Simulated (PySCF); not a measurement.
[Tb(OCH3)2]+: from a saddle point downhill

PySCF 2.14.0, RKS PBE0, Tb lcecp-1-SVP with ECP54, O def2-SVP, C def2-SVP, H def2-SVP; non-relativistic Hamiltonian with scalar-relativistic core potentials where named; density fitting; no spin-orbit coupling. Relaxed within the symmetry of its start, the geometry (C2v) is

```xyz
11

Tb    0.0000    0.0000   -0.4610
O     1.6148    0.0000    0.6594
C     2.5792    0.0000    1.6805
H     3.5908    0.0000    1.2456
H     2.4686    0.8939    2.3142
H     2.4686   -0.8939    2.3142
O    -1.6148    0.0000    0.6594
C    -2.5792    0.0000    1.6805
H    -3.5908    0.0000    1.2456
H    -2.4686   -0.8939    2.3142
H    -2.4686    0.8939    2.3142
```

and its lowest harmonic modes are -47, -46, 59, 166, 182, 219 cm⁻¹ (negative: unstable). It was moved along the lowest mode and relaxed again, within the group C2 that the move left.

Problem. Where does it end, and how much lower?

Solution. In C2, 0.000 eV lower, after 3 steps:
```xyz
11

Tb    0.0000    0.0000   -0.4614
O     1.6149   -0.0083    0.6593
C     2.5789   -0.0091    1.6807
H     3.5703    0.2301    1.2654
H     2.3282    0.7381    2.4499
H     2.6289   -1.0000    2.1588
O    -1.6149    0.0083    0.6593
C    -2.5789    0.0091    1.6807
H    -3.5703   -0.2301    1.2654
H    -2.3282   -0.7381    2.4499
H    -2.6289    1.0000    2.1588
```

Problem. How do the contacts change?

Solution. 
| contact | saddle (Å) | end (Å) |
| --- | --- | --- |
| Tb1–O2 (OCH3) | 1.965 | 1.966 |
| Tb1–O7 (OCH3) | 1.965 | 1.966 |


Problem. Is the end a minimum?

Solution. Probably not: 2 of the modes stay unstable (below −25 cm⁻¹), though so soft as to be near the noise; lowest modes -38, -37, 59, 167, 182, 220 cm⁻¹.

An lcecp potential fixes the number of 4f electrons, so in runs with it no electron can move into or out of that shell.

State: singlet in the valence, with the 4f electrons in the core potential.

Cost: 4 timed runs behind this (inputs of 11 atoms) took 19 s to 2.8 min of wall time each, on 2 threads of Arm Neoverse V1. The hosts were shared, so the times are rough.
